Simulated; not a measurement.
All-electron atom: the osmium ion Os2+ in [Xe] 4f14 5d6. All-electron calculation, scalar-relativistic Kohn-Sham, PBE, spin-polarised, spherical densities, finite nucleus; open shells are filled with parallel spins first (spin-orbit coupling, left out, can overturn this in heavy ions); Fermi nuclear charge, rms radius 5.4126 fm. Program: a radial shooting solver on a logarithmic mesh with Libxc functionals.

Normalised radial functions P(r) = r R(r), r in bohr:

```
   r/bohr * 5s down, o 4f down, + 5d up (the largest magnitude, 1.36, reaches the edge; | marks zero, & curves that meet)
 0.001817                             & *
 0.002098                             & *
 0.002423                             &  *
 0.002798                             &  *
 0.003258                             &  *
 0.003762                             &  *
 0.004345                             &   *
 0.005018                             &   *
 0.005795                             &   *
 0.006693                             &   *
 0.007729                             &   *
 0.008927                             &   *
  0.01031                             &   *
  0.01191                             &  *
  0.01375                             &  *
  0.01588                             & *
  0.01834                             &*
  0.02118                             &
  0.02446                            *o+
  0.02825                          *  o+
  0.03262                         *   o+
  0.03768                        *    o+
  0.04351                       *     o +
  0.05025                       *     |o+
  0.05803                       *     |o +
  0.06756                         *   |o  +
  0.07802                           * | o +
  0.09011                             | *o +
   0.1041                             |   o&
   0.1202                             |    +o*
   0.1388                             |   +   o*
   0.1603                             |  +    *  o
   0.1851                             |+   *        o
   0.2138                            +|*               o
   0.2469                        * +  |                    o
   0.2852                   *   +     |                       o
   0.3293                *     +      |                         o
   0.3803                 *   +       |                          o
   0.4392                     *+      |                          o
   0.5073                         +   *                         o
   0.5858                            +|       *              o
   0.6766                             |  +            *   o
   0.7814                             |       +        o    *
   0.9024                             |           +o          *
    1.042                             |         o    +      *
    1.204                             |      o        +  *
    1.401                             |   o         *  +
    1.618                             |  o     *      +
    1.869                             | o  *        +
    2.158                             |o *        +
    2.492                             o*       +
    2.879                             &      +
    3.324                             &   +
    3.839                             &  +
    4.434                             &+
    5.121                             &+
    5.914                             &
```

5s down: eigenvalue -107.47 eV, 4 radial nodes at r = 0.0210, 0.0840, 0.218, 0.509 bohr, <r> = 1.00 bohr, 90 % of the charge inside 1.44 bohr. 4f down: eigenvalue -68.680 eV, 0 radial nodes, <r> = 0.555 bohr, 90 % of the charge inside 0.905 bohr. 5d up: eigenvalue -24.029 eV, 2 radial nodes at r = 0.204, 0.602 bohr, <r> = 1.69 bohr, 90 % of the charge inside 2.59 bohr.

The calculation behind this took 0.37 s of wall time on one thread (processor not recorded).
